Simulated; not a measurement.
Values are calculated unless marked as measured or tabulated.
All-electron atom: the arsenic ion As14+ in [Ne] 3s2 3p5.75 3d1 4f0.25 (fractional occupations, a model configuration). Level of theory: Dirac Kohn-Sham, PBE, spin-unpolarised, spherical densities, point nucleus; open shells fill j = l - 1/2 first (a radial shooting solver on a logarithmic mesh with Libxc functionals).

Unscreened Slater integrals over Kohn-Sham orbitals (cm^-1). Large and small components are both included. Empty in this configuration: 3d5/2.

| integral | value |
|---|---|
| F0(4f5/2,4f5/2) | 178860 |
| F2(4f5/2,4f5/2) | 97139 |
| F4(4f5/2,4f5/2) | 64067 |
| F0(4f5/2,3d3/2) | 220580 |
| F2(4f5/2,3d3/2) | 71511 |
| G1(4f5/2,3d3/2) | 62533 |
| G3(4f5/2,3d3/2) | 37134 |
| F0(4f5/2,3p3/2) | 219250 |
| F2(4f5/2,3p3/2) | 79820 |
| G2(4f5/2,3p3/2) | 54746 |
| G4(4f5/2,3p3/2) | 36401 |
| F0(4f5/2,3p1/2) | 219540 |
| G2(4f5/2,3p1/2) | 53500 |
| F0(4f5/2,3d5/2) | 220520 |
| F2(4f5/2,3d5/2) | 71817 |
| F4(4f5/2,3d5/2) | 38186 |
| G1(4f5/2,3d5/2) | 62844 |
| G3(4f5/2,3d5/2) | 37331 |
| G5(4f5/2,3d5/2) | 25931 |
| F0(3d3/2,3d3/2) | 401750 |
| F2(3d3/2,3d3/2) | 203380 |
| F0(3d3/2,3p3/2) | 381240 |
| F2(3d3/2,3p3/2) | 185720 |
| G1(3d3/2,3p3/2) | 209830 |
| G3(3d3/2,3p3/2) | 136500 |
| F0(3d3/2,3p1/2) | 383950 |
| G1(3d3/2,3p1/2) | 213910 |
| F0(3d3/2,3d5/2) | 400970 |
| F2(3d3/2,3d5/2) | 203110 |
| G2(3d3/2,3d5/2) | 202620 |
| G4(3d3/2,3d5/2) | 130090 |
| F0(3p3/2,3p3/2) | 369040 |
| F2(3p3/2,3p3/2) | 186850 |
| F0(3p3/2,3p1/2) | 371340 |
| G2(3p3/2,3p1/2) | 187610 |
| F0(3p3/2,3d5/2) | 380610 |
| F2(3p3/2,3d5/2) | 185720 |
| G1(3p3/2,3d5/2) | 210260 |
| G3(3p3/2,3d5/2) | 136780 |
| F0(3p1/2,3p1/2) | 373710 |
| F0(3p1/2,3d5/2) | 383300 |
| G3(3p1/2,3d5/2) | 138700 |
| F0(3d5/2,3d5/2) | 400200 |
| F2(3d5/2,3d5/2) | 202850 |
| F4(3d5/2,3d5/2) | 130250 |

Run time: the calculation behind this took 0.12 s on one thread (processor not recorded).
